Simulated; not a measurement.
`C[O][Ti]([SH])([Cl])[Cl]` and `C[O][Hf]([SH])([Cl])[Cl]` differ in one element.

PBE0-D4/def2-TZVP geometries, multiplicity 1. Each molecule was computed in one conformer, which needn't be the lowest.

Elements past krypton have def2 core potentials. Scalar relativity is left out up to krypton.

| property | `C[O][Ti]([SH])([Cl])[Cl]` |
| --- | --- |
| HOMO–LUMO gap (PBE/def2-TZVPP) / eV | 3.07 |
| HOMO energy (B3LYP/def2-TZVPP) / eV | -7.55 |
| size of the dipole moment (PBE/def2-TZVPP) / D | 2.98 |
| HOMO energy (PBE0/def2-TZVPP) / eV | -7.81 |
| LUMO energy (PBE0/def2-TZVPP) / eV | -2.66 |
| HOMO energy (ωB97M-V/def2-TZVPP) / eV | -9.93 |

(1) Give the same properties after the change, and the shifts. (Estimate.)

Answers

(1) The calculation gave: 
| property | `C[O][Hf]([SH])([Cl])[Cl]` | shift |
| --- | --- | --- |
| HOMO–LUMO gap (PBE/def2-TZVPP) / eV | 4.40 | 1.33 |
| HOMO energy (B3LYP/def2-TZVPP) / eV | -7.52 | 0.03 |
| size of the dipole moment (PBE/def2-TZVPP) / D | 3.82 | 0.84 |
| HOMO energy (PBE0/def2-TZVPP) / eV | -7.80 | 0.01 |
| LUMO energy (PBE0/def2-TZVPP) / eV | -1.36 | 1.30 |
| HOMO energy (ωB97M-V/def2-TZVPP) / eV | -9.94 | -0.01 |

Dipoles are sizes alone; their direction can turn.

B3LYP here is the variant with VWN-RPA as its local correlation; programs differ in this.

Positive LUMOs are unbound, so they and the gaps depend on the basis.

Wall-clock times of runs on species here (10 atoms): PBE0-D4/def2-TZVPP single point (2 runs), 3.3 to 11 s each; B97M-V/def2-TZVPP single point, 8.5 s; PBE0-D4/def2-TZVP relaxation (2 runs), 65 s to 1.7 min each; PBE0-D4/def2-TZVP vibrational analysis, 2.1 min. They ran on one NVIDIA H100 GPU, with 2 threads of AMD EPYC 7R13 (where recorded). Some hosts and some GPUs were shared, and the program was a development build.
